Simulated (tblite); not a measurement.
Species: C₄H₁₀BNSi.
Numbering: `[CH3:1][NH:2][B:3]([CH3:4])[C:5]#[C:6][SiH3:7]` (hydrogens: H8, H9, H10 on C1; H11 on N2; H12, H13, H14 on C4; H15, H16, H17 on Si7)

Computed with GFN2-xTB (tblite), gas phase: L-BFGS steps from a force-field or distance-geometry start until the largest atomic force falls under 0.01 eV/Å.

Geometry at step 14:
```
atom  x, y, z in Å
C1     -2.1251    1.5837    0.4820
N2     -1.7449    0.4604   -0.3446
B3     -0.7917   -0.5653    0.0711
C4     -1.2449   -2.0807    0.1435
C5      0.6532   -0.2214    0.3481
C6      1.8350    0.0550    0.4010
Si7     3.6441    0.3899    0.5301
H8     -2.2931    1.2347    1.4978
H9     -1.3937    2.3989    0.5348
H10    -3.0640    2.0030    0.1107
H11    -1.5941    0.7432   -1.3054
H12    -0.4652   -2.7596    0.4752
H13    -1.6048   -2.4495   -0.8146
H14    -2.0754   -2.1873    0.8394
H15     3.8081    1.7408    1.0873
H16     4.2058    0.2951   -0.8259
H17     4.2437   -0.6288    1.4090
```

Problem. What forces act on the atoms?

Solution. 
```json
{"atom": "C1", "Fx (eV/Å)": "0.026", "Fy (eV/Å)": "0.079", "Fz (eV/Å)": "0.038"}
{"atom": "N2", "Fx (eV/Å)": "-0.188", "Fy (eV/Å)": "-0.111", "Fz (eV/Å)": "-0.144"}
{"atom": "B3", "Fx (eV/Å)": "-0.012", "Fy (eV/Å)": "-0.010", "Fz (eV/Å)": "-0.019"}
{"atom": "C4", "Fx (eV/Å)": "-0.024", "Fy (eV/Å)": "-0.120", "Fz (eV/Å)": "-0.008"}
{"atom": "C5", "Fx (eV/Å)": "0.088", "Fy (eV/Å)": "0.056", "Fz (eV/Å)": "0.127"}
{"atom": "C6", "Fx (eV/Å)": "0.025", "Fy (eV/Å)": "-0.024", "Fz (eV/Å)": "0.068"}
{"atom": "Si7", "Fx (eV/Å)": "0.068", "Fy (eV/Å)": "-0.009", "Fz (eV/Å)": "0.012"}
{"atom": "H8", "Fx (eV/Å)": "-0.016", "Fy (eV/Å)": "-0.082", "Fz (eV/Å)": "0.055"}
{"atom": "H9", "Fx (eV/Å)": "0.198", "Fy (eV/Å)": "0.048", "Fz (eV/Å)": "-0.065"}
{"atom": "H10", "Fx (eV/Å)": "0.002", "Fy (eV/Å)": "-0.017", "Fz (eV/Å)": "-0.026"}
{"atom": "H11", "Fx (eV/Å)": "-0.165", "Fy (eV/Å)": "-0.041", "Fz (eV/Å)": "0.044"}
{"atom": "H12", "Fx (eV/Å)": "0.122", "Fy (eV/Å)": "0.021", "Fz (eV/Å)": "0.001"}
{"atom": "H13", "Fx (eV/Å)": "-0.056", "Fy (eV/Å)": "0.081", "Fz (eV/Å)": "-0.038"}
{"atom": "H14", "Fx (eV/Å)": "-0.067", "Fy (eV/Å)": "0.068", "Fz (eV/Å)": "-0.031"}
{"atom": "H15", "Fx (eV/Å)": "0.041", "Fy (eV/Å)": "-0.082", "Fz (eV/Å)": "-0.034"}
{"atom": "H16", "Fx (eV/Å)": "-0.008", "Fy (eV/Å)": "0.030", "Fz (eV/Å)": "0.088"}
{"atom": "H17", "Fx (eV/Å)": "-0.033", "Fy (eV/Å)": "0.113", "Fz (eV/Å)": "-0.068"}
```

The largest, 0.26 eV/Å, acts on N2; the rms over all components is 0.076 eV/Å. The forces sum to zero within rounding, as they must for an isolated molecule in no field.

Problem. Give the force on N2 in Eh/bohr and in nN.

Solution. 0.262 eV/Å ÷ 51.422 = 0.00509 Eh/bohr, and 0.262 eV/Å × 1.602 = 0.42 nN.

Problem. How far is this geometry from the end of the optimisation?

Solution. 1.082 eV above it, and 0.694 Å rms away after alignment. The bonds farthest from their final lengths, with half the difference of the two atoms' forces along the bond (positive lengthens):

```json
{"bond": "N2–B3", "now (Å)": "1.461", "final (Å)": "1.386", "force along bond (eV/Å)": "+0.04"}
{"bond": "B3–C5", "now (Å)": "1.511", "final (Å)": "1.521", "force along bond (eV/Å)": "+0.07"}
{"bond": "B3–C4", "now (Å)": "1.583", "final (Å)": "1.592", "force along bond (eV/Å)": "+0.05"}
{"bond": "C1–H9", "now (Å)": "1.096", "final (Å)": "1.088", "force along bond (eV/Å)": "+0.04"}
{"bond": "C1–H8", "now (Å)": "1.087", "final (Å)": "1.094", "force along bond (eV/Å)": "+0.04"}
{"bond": "Si7–H17", "now (Å)": "1.473", "final (Å)": "1.467", "force along bond (eV/Å)": "-0.09"}
```

The angle farthest from its final value is B3–N2–H11, 111.6° against 119.7°.

Of the 2 listed bonds off by 0.010 Å or more, this force points towards the final length in 1.

What follows is the cost of the whole relaxation. The run took 2.5 s wall, 2.2 s CPU on one thread, Intel Xeon at 2.50 GHz (x86_64), shared host with 64 logical CPUs at a one-minute load of 11.
